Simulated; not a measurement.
Geometry optimisation, RKS r2SCAN/STO-3G.

Input file:

```yaml
crystal:
  periodic: [false, false, false]
  atoms:
    - { symbol: B, position_ang: [-1.203, -0.3293, 1.5685] }
    - { symbol: "N", position_ang: [-0.28, 0.0341, 0.4379] }
    - { symbol: C, position_ang: [0.5639, -0.4638, -0.7476] }
    - { symbol: C, position_ang: [1.0934, -1.4448, -1.4698] }
    - { symbol: O, position_ang: [1.4228, -2.4036, -2.18] }
    - { symbol: Si, position_ang: [0.6136, 1.2234, -0.4072] }
    - { symbol: Cl, position_ang: [-0.6075, 2.3386, -1.647] }
    - { symbol: H, position_ang: [-1.5548, -1.3828, 1.7317] }
    - { symbol: H, position_ang: [-1.6649, 0.5987, 2.2846] }
    - { symbol: H, position_ang: [1.6997, 1.7783, 0.4318] }
basis:
  gaussian: { orbitals: STO-3G }
hamiltonian:
  xc: r2scan
relax:
  f_tol: 0.015
  max_steps: 40
output:
  orbitals: {}
```

Launched with:

```bash
$ dft run input.yaml --threads 1 --pin off --max-ram 2048MiB --backend cpu --events-out ev --progress --plain --runs-dir out
```

Where does it end, and by what steps?

It converged. Limits of this set-up: minimal basis. After 13 steps the energy has fallen by 1.071 eV; O5 moved furthest, 0.52 Å.

```tsv
step	energy less start (eV)	largest force component (eV/Å)	accepted
0	0.0000	3.508	yes
1	-0.8270	1.474	yes
2	-0.9429	1.193	yes
3	-1.0165	0.513	yes
4	-1.0373	0.520	yes
5	-1.0554	0.179	yes
6	-1.0632	0.136	yes
7	-1.0677	0.128	yes
8	-1.0687	0.136	yes
9	-1.0702	0.098	yes
10	-1.0706	0.069	yes
11	-1.0710	0.090	yes
12	-1.0714	0.022	yes
13	-1.0715	0.012	yes
```

```xyz
10
Properties=species:S:1:pos:R:3
B -1.115 -0.440 1.410
N -0.264 0.107 0.459
C 0.587 -0.393 -0.672
C 0.844 -1.552 -1.239
O 1.131 -2.603 -1.802
Si 0.603 1.371 -0.389
Cl -0.475 2.674 -1.617
H -1.283 -1.599 1.441
H -1.636 0.297 2.158
H 1.690 2.087 0.254
```

Run time: 58 s on 1 thread of Intel(R) Xeon(R) Platinum 8488C (Sapphire Rapids), on a shared host, peak memory 0.25 GiB.
